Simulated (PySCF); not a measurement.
**C2H6GeO2**

The system: C2H6GeO2, a carbene (divalent C1, bonded to 2 O); neutral, singlet. The structure, one conformer, was relaxed in the gas phase by PBE0-D3(BJ)/def2-SVP. No frequency run checks that it is a minimum.

SMILES: CO[C][O][GeH3]

| atom | x (Å) | y (Å) | z (Å) |
| --- | --- | --- | --- |
| C1 | 0.022 | -0.046 | 1.396 |
| O2 | -1.254 | 0.045 | 1.216 |
| Ge3 | -2.022 | 0.136 | -0.484 |
| O4 | 0.610 | -0.061 | 0.203 |
| C5 | 2.024 | -0.154 | 0.176 |
| H6 | -1.706 | -1.145 | -1.265 |
| H7 | -1.543 | 1.404 | -1.199 |
| H8 | -3.506 | 0.221 | -0.109 |
| H9 | 2.405 | -0.223 | 1.204 |
| H10 | 2.429 | 0.739 | -0.320 |
| H11 | 2.309 | -1.048 | -0.396 |

Shieldings: GIAO PBE0/pcSseg-2. Shifts are against computed references at the same level: C TMS (σ 184.1 ppm), H TMS (σ 31.24 ppm). Core levels by delta-SCF with SCAN, pcX-2 on the ionised atom and pcseg-1 elsewhere, spin-free X2C; from the vacuum level, for chosen atoms.

(1) Give the NMR and core-level values of the distinct atoms.

(2) Which of O2, O4 holds its core electrons tightest, and by how much against the loosest?

(3) By CAM-B3LYP/def2-SVPD (TDDFT singlets, Tamm-Dancoff triplets, ionisation by delta-SCF), where does absorption start, and what does vertical ionisation take?

Answers

(1) 
| atoms | bonded to | σ (ppm) | δ (ppm) | core level (eV) |
| --- | --- | --- | --- | --- |
| C1 | 2 O | -119.9 | 304.0 | 1s 293.14 |
| O2 | 1 C + 1 Ge | 53.6 | - | 1s 538.61 |
| Ge3 | 1 O + 3 H | 1475.7 | - | - |
| O4 | 2 C | 28.0 | - | 1s 539.46 |
| C5 | 1 O + 3 H | 124.2 | 60.0 | 1s 292.64 |
| H6 H7 H8 | 1 Ge | 26.18 | 5.06 | - |
| H9 H10 H11 | 1 C | 26.95 | 4.30 | - |

Values are those of this one static structure, with the three H of a rotating XH3 group averaged; atoms that internal rotation interchanges would show their mean in an NMR spectrum.

The core-hole state of C1 is spin-contaminated (⟨S²⟩ 0.81 against 0.75 for a pure doublet), so that value and differences from it are less sure.

(2) O4 (bonded to 2 C), by 0.85 eV over O2 (bonded to 1 C + 1 Ge).

(3) The lowest singlet lies at 4.73 eV (f 0.019), the strongest of the first 6 at 5.98 eV (f 0.237), the lowest triplet at 2.92 eV; vertical ionisation takes 8.76 eV.

Shieldings and excitations lack spin-orbit coupling, which matters at and next to atoms heavier than Zn.
